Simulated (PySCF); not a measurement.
Job file and geometry (Å, from GFN2-xTB) of an NMR shielding run on `[SiH2](Br)[SiH2]Br`, Br2H4Si2, PySCF, GIAO PBE0/pcSseg-1 NMR shielding, non-relativistic, gas phase; density fitting, a coarse starting grid and PySCF grid level 2 are the driver's defaults:

```
$ OMP_NUM_THREADS=1 python probes_run.py task.json out

{"job": {"kind": "nmr", "xc": "PBE0", "basis": "pcSseg-1"}, "charge": 0, "multiplicity": 1}
Br     2.465091     1.167110    -0.620961
Si     1.073596    -0.414386     0.120092
Si    -1.070913     0.417913    -0.125505
Br    -2.461644    -1.167128     0.612232
H      1.495279    -0.653698     1.495917
H      1.383660    -1.582607    -0.696743
H     -1.384672     1.584650     0.692297
H     -1.491340     0.657559    -1.501894
```

Problem. What does the program print?

Solution. 
```
coarse grid: 37376 points
cycle   1  E = -5728.3409057440  dE = -2.261e+00  |g| = 9.622e-01  |ddm| = 2.811e+00
cycle   2  E = -5728.3498952904  dE = -8.990e-03  |g| = 4.500e-01  |ddm| = 6.326e-01
cycle   3  E = -5728.3685100577  dE = -1.861e-02  |g| = 1.217e-01  |ddm| = 4.688e-01
cycle   4  E = -5728.3727564737  dE = -4.246e-03  |g| = 4.359e-02  |ddm| = 1.882e-01
cycle   5  E = -5728.3731516096  dE = -3.951e-04  |g| = 3.738e-03  |ddm| = 4.807e-02
cycle   6  E = -5728.3731541885  dE = -2.579e-06  |g| = 5.591e-04  |ddm| = 5.932e-03
final grid: 71488 points
cycle   7  E = -5728.3731164764  dE = -5.772e-08  |g| = 5.656e-04  |ddm| = 1.501e-03
cycle   8  E = -5728.3731164867  dE = -1.023e-08  |g| = 6.015e-04  |ddm| = 1.198e-03
cycle   9  E = -5728.3731165247  dE = -3.806e-08  |g| = 3.927e-05  |ddm| = 5.223e-04
cycle  10  E = -5728.3731165251  dE = -4.056e-10  |g| = 1.029e-05  |ddm| = 4.969e-05
converged SCF energy = -5728.3731165251

GIAO shielding tensors (ppm)
atom      isotropic    diamagn.    paramagn.     s11        s22        s33       span
  0 Br    2877.279    3124.188    -246.910   2798.370   2897.698   2935.767    137.397
  1 Si     391.245     877.090    -485.844    362.495    366.879    444.363     81.868
  2 Si     391.149     877.087    -485.939    362.401    366.804    444.242     81.841
  3 Br    2877.062    3124.196    -247.135   2798.109   2897.474   2935.603    137.494
  4 H       26.376      27.677      -1.301     21.292     25.940     31.895     10.603
  5 H       26.376      27.677      -1.302     21.292     25.944     31.890     10.598
  6 H       26.372      27.672      -1.300     21.290     25.933     31.892     10.602
  7 H       26.372      27.671      -1.299     21.292     25.938     31.888     10.596
```

Relativistic effects, spin–orbit coupling among them, are left out; they matter for Br and for the light atoms bonded to it.

Size and cost of the density-fitted run: 150 basis functions, 28 s wall time on 1 thread of an Arm Neoverse N1, shared host.
